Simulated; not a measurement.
Minus the highest occupied eigenvalue as an estimate of the ionisation energy, Sm40+ to Sm59+. The LB94 potential has the -1/r tail that LDA and GGA lack but no energy functional. Calculated with a radial shooting solver on a logarithmic mesh with Libxc functionals: scalar-relativistic Kohn-Sham, LB94 model potential, spin-polarised, spherical densities, finite nucleus; open shells are filled with parallel spins first (spin-orbit coupling, left out, can overturn this in heavy ions); Fermi nuclear charge, rms radius 5.0819 fm.

species  configuration     HOMO  -e(HOMO) (eV)  <r> (bohr)  IE, NIST (eV)    kind
Sm40+         [Ar] 3d4    3d up         3004.4       0.211           3028  theory
Sm41+         [Ar] 3d3    3d up         3112.5       0.209           3137  theory
Sm42+         [Ar] 3d2    3d up         3221.8       0.207           3253  theory
Sm43+         [Ar] 3d1    3d up         3332.1       0.205           3363  theory
Sm44+             [Ar]       3p         3711.1       0.230           3669  theory
Sm45+     [Ne] 3s2 3p5  3p down         3810.4       0.229           3766  theory
Sm46+     [Ne] 3s2 3p4  3p down         3910.3       0.227           3873  theory
Sm47+     [Ne] 3s2 3p3    3p up         4026.4       0.226           3971  theory
Sm48+     [Ne] 3s2 3p2    3p up         4128.5       0.225           4227  theory
Sm49+     [Ne] 3s2 3p1    3p up         4231.1       0.223           4337  theory
Sm50+         [Ne] 3s2       3s         4569.4       0.229           4548  theory
Sm51+         [Ne] 3s1    3s up         4675.3       0.228           4655  theory
Sm52+             [Ne]       2p        10651.3      0.0837          10494  theory
Sm53+     [He] 2s2 2p5  2p down        10922.9      0.0831          10762  theory
Sm54+     [He] 2s2 2p4  2p down        11193.2      0.0824          11060  theory
Sm55+     [He] 2s2 2p3    2p up        11532.4      0.0818          11337  theory
Sm56+     [He] 2s2 2p2    2p up        11813.4      0.0812          12264  theory
Sm57+     [He] 2s2 2p1    2p up        12092.9      0.0806          12588  theory
Sm58+         [He] 2s2       2s        13007.7      0.0923          12992  theory
Sm59+         [He] 2s1    2s up        13273.9      0.0918        13262.9  theory

Reference values: NIST Atomic Spectra Database (exp. = measured, semi-emp. = semi-empirical, theory = theoretical value adopted there). Open shells are spherical and high-spin; term and fine-structure splittings are not resolved. Spin-orbit splitting is averaged out at the scalar-relativistic level.

Timing: 20 timed runs behind this needed 0.1 to 0.25 s of wall time each (median 0.19 s), on one thread (processor not recorded).
